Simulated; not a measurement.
Consider the redistribution: `Cl[SiH2]C[SiH2]Cl` + `C[SiH2]CCl` → `[SiH3]C[SiH2]Cl` + `C[SiH2]C(Cl)Cl`.

Computed with an electronic-structure code on PBE0-D4/def2-TZVP structures; ΔE is electronic, products minus reactants. CCSD(T)/CBS is the MP2 limit (def2-TZVPP, def2-QZVPP) plus CCSD(T) − MP2 in def2-TZVPP, frozen cores. One conformer a species, not always the lowest.

```csv
species,SCS-MP2/def2-TZVPP energy (Eh)
`Cl[SiH2]C[SiH2]Cl`,-1539.21805
`C[SiH2]CCl`,-828.98940
`[SiH3]C[SiH2]Cl`,-1080.05689
`C[SiH2]C(Cl)Cl`,-1288.08637
```

**Question.** Work out ΔE.

**Answer.** ΔE = (-1080.05689) + (-1288.08637) − (-1539.21805) − (-828.98940) = 0.06419 Eh = +168.5 kJ/mol. CCSD(T)/CBS gives +168.8 kJ/mol.

Largest T1 diagnostic among the species: 0.010.

From PBE to PBE0 (25 % exact exchange), in def2-TZVPP and without D4, ΔE moves by +8.4 kJ/mol. The D4 term adds −4.4 kJ/mol with B3LYP and −2.2 kJ/mol with PBE0; it sums over pairs of atoms, weighted by their polarisabilities, and B3LYP, whose exchange is more repulsive, gets the larger term.

B3LYP here is the variant with VWN-RPA as its local correlation; programs differ in this.

Wall times of runs on species here: CCSD(T)/def2-TZVPP single point (4 runs), 7 s to 3.2 min each. They ran on 2 to 4 threads of Arm Neoverse V1 or Arm Neoverse V2 (where recorded), plus one NVIDIA H100 GPU for one of the runs. Some shared hosts and GPUs; development build.
